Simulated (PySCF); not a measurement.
Compound: GaH2(iPr), C3H9Ga.
Structure used (PBE0-D3(BJ)/def2-SVP), in Å, numbered top down from 1:
```
atom  x, y, z in Å
Ga1    1.2969    1.3560   -0.0356
H2     2.8704    1.4141    0.0627
H3     0.4814    2.7079   -0.0997
C4     0.2871   -0.3583   -0.0460
C5    -0.6659   -0.4329   -1.2373
C6    -0.4645   -0.5128    1.2771
H7     1.0249   -1.1753   -0.1266
H8    -0.1379   -0.3970   -2.2041
H9    -1.3920    0.3977   -1.2289
H10   -1.2504   -1.3707   -1.2219
H11   -1.0426   -1.4546    1.2978
H12    0.2100   -0.5325    2.1491
H13   -1.1867    0.3063    1.4356
```

A calculation gives these core lines: C 1s: 289.90 (area 1), 290.53 (area 2) eV.

Method used: delta-SCF UKS SCAN, pcX-2 on the ionised atom, pcseg-1 elsewhere, spin-free X2C in PySCF 2.14.0. Geometry: PBE0-D3(BJ)/def2-SVP, one conformer, isolated molecule.

Question: Order the carbon atoms by C 1s binding energy.

Answer: 289.90 eV: C4 (carbon bonded to 2 C, Ga and H); 290.53 eV: C5/C6 (carbon bonded to C and 3 H). Lowest listed C 1s: C4, bonded to 2 C, H and Ga. Highest, 0.63 eV above it: C5/C6, bonded to C and 3 H.

Bonded neighbours of each site: C4: 2 C, H and Ga; C5/C6: C and 3 H.

Question: What is the longest wavelength that can ionise C 1s of C5/C6 vertically?

Answer: λ = hc/E = 12398.42 eV Å / 290.53 eV = 42.675 Å.

Topologically equivalent atoms share the value of their first member; where this conformer doesn't relate them by symmetry, their own values could differ. No level of gallium is listed.

Time and hardware: the PySCF run behind this (13 atoms in its input) took 15 s (wall time) on one thread of Arm Neoverse V1, with a peak memory of 0.46 GiB. The host was shared, so the time is rough.
